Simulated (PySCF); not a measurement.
H₄Al₂Cl₄N₂, singlet, geometry from GFN2-xTB (such geometries of metal compounds can be far from the true shape). Base run: PySCF with CAMB3LYP/STO-3G.

Input for PySCF:
```python
from pyscf import gto, scf, dft

mol = gto.M(
    atom='''
Al    1.403608   -0.050997   -0.003511
Al   -1.403457    0.051113    0.020575
N     0.050925    1.390021    0.042111
H     0.067377    2.029498   -0.751440
H     0.079508    1.979804    0.872981
Cl    2.369817   -0.073365    1.780200
Cl    2.225934   -0.094072   -1.856412
N    -0.050006   -1.389312    0.061930
H    -0.080389   -2.039535   -0.722424
H    -0.063846   -1.967721    0.901130
Cl   -2.338028    0.097887    1.820595
Cl   -2.258372    0.069049   -1.817935
''',
    basis='sto-3g',
    charge=0,
    spin=0,
    verbose=4,
    symmetry=True,
)

mf = dft.RKS(mol)
mf.xc = 'camb3lyp'
mf.kernel()
mf.analyze()
```

Each row names what was changed in the base input (with any setting that the change needs).

```csv
change,ΔE vs base (mEh),point group used,SCF cycles
base,0.000,C2v,8
symmetry = off,0.000,C1,8
irrep_nelec = A1:46 A2:12 B1:38 B2:16,859.2,C2v,11
irrep_nelec = A1:46 A2:10 B1:38 B2:18,793.9,C2v,11
irrep_nelec = A1:44 A2:14 B1:38 B2:16,1189.5,C2v,10
symmetry_subgroup = Cs,0.000,Cs,8
symmetry_subgroup = C2,0.000,C2,8
irrep_nelec = A1:44 A2:10 B1:40 B2:18,852.5,C2v,11
```
